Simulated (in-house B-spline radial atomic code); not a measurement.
# Ac II (Ac+): [Xe] 4f14 5d9 6s2 6p6 7s2 11g1 (an excited or competing configuration)

Computed with an all-electron radial atomic-structure program (B-spline basis): Dirac-Hartree-Fock, average of configuration, Fermi nucleus of rms radius 5.66974 fm.

Screening seen three ways: the hydrogenic charge with the same mean radius, Z_r = [3n² - l(l+1)]/(2<r>), the one with the same energy, Z_e = n√(-2ε), and Slater's rules. Values are occupation-weighted means over j. An effective charge above Z reflects the relativistic contraction of the inner shells.

```json
{"shell": "1s", "electrons": "2", "ε (eV)": "-107540", "<r> (bohr)": "0.01433", "Z_r": "104.66", "Z_e": "88.91", "Slater": "88.70"}
{"shell": "2s", "electrons": "2", "ε (eV)": "-20037", "<r> (bohr)": "0.05943", "Z_r": "100.96", "Z_e": "76.75", "Slater": "84.85"}
{"shell": "2p", "electrons": "6", "ε (eV)": "-17103", "<r> (bohr)": "0.05492", "Z_r": "91.05", "Z_e": "70.91", "Slater": "84.85"}
{"shell": "3s", "electrons": "2", "ε (eV)": "-5097", "<r> (bohr)": "0.1544", "Z_r": "87.42", "Z_e": "58.07", "Slater": "77.75"}
{"shell": "3p", "electrons": "6", "ε (eV)": "-4250.3", "<r> (bohr)": "0.1572", "Z_r": "79.49", "Z_e": "53.02", "Slater": "77.75"}
{"shell": "3d", "electrons": "10", "ε (eV)": "-3357.3", "<r> (bohr)": "0.1443", "Z_r": "72.75", "Z_e": "47.13", "Slater": "67.85"}
{"shell": "4s", "electrons": "2", "ε (eV)": "-1330.4", "<r> (bohr)": "0.3373", "Z_r": "71.16", "Z_e": "39.55", "Slater": "61.25"}
{"shell": "4p", "electrons": "6", "ε (eV)": "-1045.1", "<r> (bohr)": "0.3594", "Z_r": "63.99", "Z_e": "35.06", "Slater": "61.25"}
{"shell": "4d", "electrons": "10", "ε (eV)": "-708.18", "<r> (bohr)": "0.3765", "Z_r": "55.77", "Z_e": "28.86", "Slater": "49.85"}
{"shell": "4f", "electrons": "14", "ε (eV)": "-359.63", "<r> (bohr)": "0.3781", "Z_r": "47.61", "Z_e": "20.57", "Slater": "38.45"}
{"shell": "5s", "electrons": "2", "ε (eV)": "-318.25", "<r> (bohr)": "0.7164", "Z_r": "52.35", "Z_e": "24.18", "Slater": "31.35"}
{"shell": "5p", "electrons": "6", "ε (eV)": "-227.29", "<r> (bohr)": "0.7985", "Z_r": "45.71", "Z_e": "20.44", "Slater": "31.35"}
{"shell": "5d", "electrons": "9", "ε (eV)": "-116.36", "<r> (bohr)": "0.9496", "Z_r": "36.33", "Z_e": "14.62", "Slater": "18.20"}
{"shell": "6s", "electrons": "2", "ε (eV)": "-70.327", "<r> (bohr)": "1.571", "Z_r": "34.37", "Z_e": "13.64", "Slater": "12.10"}
{"shell": "6p", "electrons": "6", "ε (eV)": "-44.376", "<r> (bohr)": "1.865", "Z_r": "28.42", "Z_e": "10.84", "Slater": "12.10"}
{"shell": "7s", "electrons": "2", "ε (eV)": "-17.478", "<r> (bohr)": "3.633", "Z_r": "20.23", "Z_e": "7.93", "Slater": "4.85"}
{"shell": "11g", "electrons": "1", "ε (eV)": "-0.45127", "<r> (bohr)": "85.4", "Z_r": "2.01", "Z_e": "2.00", "Slater": "-"}
```

The least bound orbital is 11g7/2 at -0.4513 eV, and it is also the most diffuse (<r> = 85.4 bohr). The part-filled 5d shell lies below the filled 7s shell in orbital energy.

Spin-orbit splittings of the orbital energies (j = l + 1/2 above j = l - 1/2 when positive): 2p 3254 eV, 3p 751.2 eV, 3d 153.7 eV, 4p 194.9 eV, 4d 36.43 eV, 4f 9.069 eV, 5p 44.13 eV, 5d 6.616 eV, 6p 8.393 eV, 11g -1.144e-05 eV.

For the 1s electron the small component carries 11.8 % of the norm, the zero-frequency Breit interaction raises the level by 455.2 eV, self-energy by 306.4 eV, and vacuum polarisation lowers it by 72.86 eV.

The calculation behind this took 11 s (wall time) on one thread (processor not recorded).
